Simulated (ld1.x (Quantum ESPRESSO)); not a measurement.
## Cutoff test, Es (Z = 99), PAW

```json
{
 "Element": "einsteinium",
 "Generator": "ld1.x (Quantum ESPRESSO) 7.5",
 "Type": "PAW",
 "Functional": "PBEsol",
 "Relativity": "scalar-relativistic",
 "Frozen core": "[Xe] 4f14 5d10",
 "Valence charge": "21",
 "Reference configuration": "5f10 6s2 6p6 6d0 7s0 7p0 (charge +3)",
 "Partial waves": "6s (bound): rcut 1.60, rcutus 1.85 bohr; 7s (bound, empty): rcut 1.60, rcutus 1.85 bohr; 6p (bound): rcut 2.05, rcutus 2.75 bohr; 7p (bound, empty): rcut 2.05, rcutus 2.75 bohr; 6d (bound, empty): rcut 2.85, rcutus 3.65 bohr; 6d channel at 2.9 Ry: rcut 2.85, rcutus 3.65 bohr; 5f (bound): rcut 0.90, rcutus 1.20 bohr; 5f channel at -0.4 Ry: rcut 0.90, rcutus 1.20 bohr",
 "Local potential": "all-electron potential smoothed inside 2.90 bohr (lloc = -2)",
 "Core correction": "Bessel-smoothed model core, default radius (core density twice the valence density)",
 "Augmentation charge": "BG, radius 0.90 bohr"
}
```

The pseudo-atom Hamiltonian at the reference potential is diagonalised in spherical Bessel functions j_l(qr) that vanish at 20 bohr, with q² up to the cutoff. All-electron valence levels (Ry): 6s -6.4135, 7s -1.7710, 6p -3.8461, 7p -1.2380, 6d -1.7207, 5f -2.4914.

Problem. How do the lowest levels (Ry) of each channel move with the cutoff, and are there ghosts?

Solution.

| cutoff (Ry) | s #1 | s #2 | s #3 | p #1 | p #2 | d #1 | f #1 | f #2 | Σ f·Δε (mRy) |
| --- | --- | --- | --- | --- | --- | --- | --- | --- | --- |
| 8 | -6.2679 | -1.7238 | -0.7882 | -3.8352 | -1.1364 | -1.7205 | -0.7193 | -0.4240 | 18078.1 |
| 15 | -6.4091 | -1.7672 | -0.8018 | -3.8458 | -1.2269 | -1.7207 | -0.7847 | -0.4534 | 17078.3 |
| 21 | -6.4131 | -1.7703 | -0.8026 | -3.8460 | -1.2370 | -1.7207 | -0.8310 | -0.4719 | 16605.7 |
| 35 | -6.4135 | -1.7710 | -0.8029 | -3.8461 | -1.2380 | -1.7207 | -1.1489 | -0.5544 | 13425.8 |
| 45 | -6.4135 | -1.7710 | -0.8029 | -3.8461 | -1.2380 | -1.7207 | -1.6516 | -0.6105 | 8398.8 |
| 60 | -6.4135 | -1.7710 | -0.8029 | -3.8461 | -1.2381 | -1.7207 | -2.2146 | -0.6421 | 2768.3 |
| 90 | -6.4135 | -1.7710 | -0.8029 | -3.8461 | -1.2381 | -1.7207 | -2.4854 | -0.6530 | 60.6 |
| 110 | -6.4135 | -1.7710 | -0.8029 | -3.8461 | -1.2381 | -1.7207 | -2.4891 | -0.6532 | 23.4 |
| 160 | -6.4135 | -1.7710 | -0.8029 | -3.8461 | -1.2381 | -1.7207 | -2.4912 | -0.6533 | 2.6 |
| 200 | -6.4135 | -1.7711 | -0.8029 | -3.8461 | -1.2381 | -1.7207 | -2.4913 | -0.6533 | 1.8 |
| 300 | -6.4135 | -1.7711 | -0.8029 | -3.8461 | -1.2381 | -1.7207 | -2.4914 | -0.6533 | 0.2 |
| 400 | -6.4135 | -1.7711 | -0.8029 | -3.8461 | -1.2381 | -1.7207 | -2.4915 | -0.6533 | 0.0 |

Result: no extra level below or beside the all-electron valence levels (s, p, d, f tested); 10 mRy is reached at 140 Ry and 1 mRy at 230 Ry.

Test run stopped at test 1 of 7 (negative rho).

Cost: the run behind this took 1.8 s on one thread (processor not recorded).
